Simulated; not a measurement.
A set of 12 reactions (ligand exchange), with CCSD(T)/CBS values in kJ/mol:

| reaction | ΔE |
| --- | --- |
| `OBCl` + `O[SiH2][SiH3]` → `[SiH3][SiH2]OBCl` + H₂O | -1.7 |
| `[CH3][Al]([CH3])[Cl]` + `OBCl` → `[CH3][Al]([CH3])[O]BCl` + HCl | 11.7 |
| `CB[CH2][AlH2]` + `NCN` → `NC[NH][AlH2]` + `CBC` | -69.1 |
| `C[C]([GeH3])=[Se]` + H₂S → `[SH][GeH3]` + `CC=[Se]` | -51.9 |
| `CB[CH2][AlH2]` + `C[SiH](N)Cl` → `C[SiH](Cl)[NH][AlH2]` + `CBC` | -76.6 |
| `C[SiH](S)Cl` + `BN` → `BN[SiH](C)Cl` + H₂S | 8.4 |
| `[SiH3][SiH2][SiH2][SiH3]` + `O[SiH3]` → `[SiH3]O[SiH2][SiH3]` + `[SiH3][SiH3]` | -81.6 |
| `[NH2][Al]([OH])[OH]` + H₂S → `[NH2][Al]([OH])[SH]` + H₂O | 20.5 |
| `BOB[SiH3]` + CH₃NH₂ → `CNB[SiH3]` + `BO` | -59.7 |
| `[F][Zr]([F])([F])[F]` + H₂Se → `[F][Zr]([F])([F])[SeH]` + H–F | 75.1 |
| `FC(F)(Cl)C[SiH3]` + `[OH][Ga]([OH])[Cl]` → `[OH][Ga]([Cl])[O][SiH3]` + `CC(F)(F)Cl` | -109.9 |
| `Cl[SiH2][SiH2][GeH3]` + `O[SiH3]` → `[SiH3][O][GeH3]` + `[SiH3][SiH2]Cl` | -9.8 |

Program: an electronic-structure code. Geometries: PBE0-D4/def2-TZVP. ΔE: electronic, gas phase. CBS: MP2 limit from def2 TZ/QZ plus the TZ coupled-cluster correction, frozen cores. This one scheme is used for every species. DFT in def2-TZVPP. B3LYP here is the variant with VWN-RPA as its local correlation; programs differ in this. def2 core potentials past Kr. For Ga, Ge, Se, Zr outer-core shells are correlated without core-valence functions, which leaves a few kJ/mol of doubt a bond. Scalar relativity is left out up to krypton. Each species was taken in one conformer, which may not be the lowest. Close contacts that the SMILES don't draw, and that count in the energies: Cl···Al 2.55 Å in `[CH3][Al]([CH3])[O]BCl`.

(1) Give the mean, mean absolute and largest difference (level minus CCSD(T)/CBS, kJ/mol) for: r2SCAN-D4, B3LYP-D4, ωB97X-V, B2PLYP, r2SCAN, PBE0, B3LYP, HF/def2-TZVPP, MP2/def2-TZVPP, CCSD/def2-TZVPP, HF/def2-QZVPP, HF/CBS(def2), MP2/CBS(def2), CCSD/CBS(def2). (An estimate is asked.)

The largest T1 diagnostic in the set is 0.018, for `[F][Zr]([F])([F])[F]` (customary mark 0.02).

CCSD(T)/CBS is a level of theory with its own doubt, and the functionals carry their triple-zeta basis error, so these figures describe this set and don't rank the functionals.

Answers

(1) The program gave:
| level | mean | mean absolute | largest |
| --- | --- | --- | --- |
| r2SCAN-D4 | 2.2 | 4.6 | 11.0 |
| B3LYP-D4 | 0.4 | 4.0 | 12.4 |
| ωB97X-V | 1.7 | 4.1 | 18.8 |
| B2PLYP | 0.1 | 5.9 | 12.1 |
| r2SCAN | 2.5 | 5.0 | 11.9 |
| PBE0 | 5.0 | 8.5 | 14.5 |
| B3LYP | 1.7 | 7.5 | 18.0 |
| HF/def2-TZVPP | -4.8 | 18.7 | -33.0 |
| MP2/def2-TZVPP | -1.2 | 2.4 | -6.0 |
| CCSD/def2-TZVPP | -0.9 | 4.1 | -7.4 |
| HF/def2-QZVPP | -5.5 | 19.6 | -35.7 |
| HF/CBS(def2) | -5.6 | 19.7 | -36.1 |
| MP2/CBS(def2) | -0.8 | 1.9 | -5.4 |
| CCSD/CBS(def2) | -0.4 | 2.8 | -5.0 |

Wall-clock times of runs on species here (2 to 14 atoms): PBE0-D4/def2-TZVPP single point (41 runs), 0.15 to 6.5 s each on 2 to 4 threads, plus one NVIDIA H100 GPU for one of the runs; wB97X-V/def2-TZVPP single point (41 runs), 0.4 to 15 s each on 2 to 4 threads, plus one NVIDIA H100 GPU for one of the runs; MP2/def2-QZVPP single point (33 runs), 3.3 to 46 s each on 2 to 4 threads, plus one NVIDIA H100 GPU for 3 of the runs; PBE0-D4/def2-TZVP vibrational analysis (34 runs), 0.8 s to 5 min each on 2 to 4 threads, plus one NVIDIA H100 GPU for 2 of the runs. They ran on various AMD EPYC, Arm Neoverse and Intel Xeon processors (where recorded). Some hosts and some GPUs were shared, so the times are rough. The program was a development build.
